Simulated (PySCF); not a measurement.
Species: C₂H₁₀OSi₂.
Atom-mapped SMILES: `[CH3:1][CH2:2][O:3][SiH2:4][SiH3:5]` (hydrogens: H6, H7, H8 on C1; H9, H10 on C2; H11, H12 on Si4; H13, H14, H15 on Si5)

Cartesian coordinates in Å at the PBE0-D3(BJ)/def2-SVP level; atoms count from 1:
```
atom  x, y, z in Å
C1    -2.4613    0.9852   -0.1099
C2    -1.6105   -0.2431    0.1063
O3    -0.2498    0.0994   -0.0295
Si4    0.9969   -0.9932    0.1673
Si5    2.9713    0.2164   -0.1607
H6    -3.5299    0.7418   -0.0101
H7    -2.2086    1.7615    0.6274
H8    -2.2890    1.3993   -1.1144
H9    -1.8002   -0.6659    1.1127
H10   -1.8822   -1.0294   -0.6252
H11    0.8760   -2.1198   -0.8170
H12    0.9545   -1.6021    1.5386
H13    3.0669    1.3278    0.8344
H14    4.1506   -0.6886    0.0133
H15    3.0060    0.7929   -1.5394
```

The closed-shell ground state was solved at several levels (PySCF, density fitting, gas phase, non-relativistic).

| level | basis functions | total energy (Eh) | HOMO (eV) | LUMO (eV) | gap (eV) | dipole (D) |
| --- | --- | --- | --- | --- | --- | --- |
| LC-wPBE/pcSseg-1 | 149 | -736.1497 | -10.78 | 2.17 | 12.95 | 1.23 |
| PBE0/def2-TZVP | 227 | -736.1101 | -8.06 | -0.19 | 7.87 | 1.06 |
| BHandHLYP/pcSseg-1 | 149 | -736.3222 | -9.27 | 0.93 | 10.20 | 1.23 |
| PBE0/cc-pVDZ | 128 | -736.0242 | -7.87 | 0.14 | 8.01 | 1.03 |
| PBE0/def2-SVP | 128 | -735.7275 | -7.96 | 0.12 | 8.08 | 1.12 |
| PBE0/cc-pVTZ | 298 | -736.1089 | -8.02 | -0.10 | 7.92 | 1.04 |
| PBE0/pcSseg-1 | 149 | -735.9879 | -8.05 | -0.04 | 8.01 | 1.17 |

Question: What might wB97X-D/pcSseg-1 (149 basis functions) give for the same quantities?

Answer: Total energy -736.3620 Eh, HOMO -9.97 eV, LUMO 1.72 eV, gap 11.69 eV, dipole 1.19 D.

Question: Over all these levels, which gives the widest orbital gap and which the narrowest?

Answer: LC-wPBE/pcSseg-1 (range-separated hybrid) has the widest, 12.95 eV, and PBE0/def2-TZVP (global hybrid, 25 % exact exchange) the narrowest, 7.87 eV. Functional and basis both differ between the two, so the spread mixes both effects.

Question: How much does the basis alone move the frontier levels among the 5 PBE0 rows?

Answer: The HOMO by 0.19 eV and the LUMO by 0.33 eV. By rising basis size (HOMO, LUMO in eV): cc-pVDZ -7.87, 0.14; def2-SVP -7.96, 0.12; pcSseg-1 -8.05, -0.04; def2-TZVP -8.06, -0.19; cc-pVTZ -8.02, -0.10.

Question: How far do the dipole and the HOMO energy spread over the levels?

Answer: The dipole runs from 1.03 to 1.23 D (mean 1.13 D) and the HOMO from -10.78 to -7.87 eV.

One conformer stands for the species.

The pairwise dispersion term of wB97X-D wasn't added to the energies; at a given geometry it leaves orbitals and properties as they are.

Cost: 8 timed runs behind this (inputs of 15 atoms) took 10 to 40 s of wall time each (median 16 s), on one thread of Arm Neoverse V1 or Arm Neoverse V2. Of these: PBE0/def2-SVP NMR shielding, 10 s; PBE0/cc-pVDZ NMR shielding, 11 s; PBE0/pcSseg-1 NMR shielding, 13 s; wB97X-D/pcSseg-1 NMR shielding, 18 s; PBE0/def2-TZVP NMR shielding, 25 s; PBE0/cc-pVTZ NMR shielding, 40 s. The times give a sense of scale, and aren't a controlled comparison. The hosts were shared with other jobs.
